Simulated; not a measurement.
The numbers below are computed, except where a source is named.
How relativity changes the ionisation of the neptunium ion Np+ ([Rn] 5f4 6d1 7s1) to Np2+ ([Rn] 5f5). Spin-unpolarised spherical Kohn-Sham, PBEsol, point nucleus unless stated (finite: rms radius 5.7436 fm), a radial shooting solver on a logarithmic mesh with Libxc functionals. A level marked "c x" has the speed of light scaled by that factor and shares open shells by 2j + 1; other Dirac levels either fill j = l - 1/2 first or share by 2j + 1.

level	E(Np+) (hartree)	E(Np2+) (hartree)	IE (eV)	HOMO	<r> HOMO (bohr)
non-rel.	-26330.0736	-26329.9475	3.432	7s	4.229
scalar-rel.	-28760.1002	-28759.7344	9.954	6d	2.906
scalar-rel., finite nucleus	-28741.0975	-28740.7325	9.932	6d	2.905
Dirac, 2j+1 shares	-28872.1142	-28871.7411	10.152	6d5/2	2.973
Dirac, low j first	-28872.2088	-28871.8351	10.168	6d3/2	2.845
Dirac, 2j+1 shares, finite nucleus	-28852.7223	-28852.3500	10.129	6d5/2	2.972
Dirac, c x 0.85	-30406.9807	-30406.4920	13.298	6d5/2	3.058
Dirac, c x 1.5	-27292.8362	-27292.6058	6.270	6d5/2	2.847
Dirac, c x 3	-26552.7063	-26552.5547	4.127	7s1/2	4.179

NIST Atomic Spectra Database: 11.5 eV (semi-empirical). The relativistic part of the total energy of Np+ is -2523 hartree (Dirac, 2j+1 shares, finite nucleus), 9.6 % of the non-relativistic value. Spin polarisation and multiplet splitting of open shells are left out at every level.

Beside tabulated values, note that relativity, absent from the non-relativistic runs, is large for the heavy elements, and spin-unpolarised runs miss the spin-polarisation part of the exchange energy of open shells, and scalar-relativistic runs lack spin-orbit coupling.

Time and hardware: 18 timed runs behind this took 0.19 to 0.34 s of wall time each (median 0.29 s), on one thread (processor not recorded).
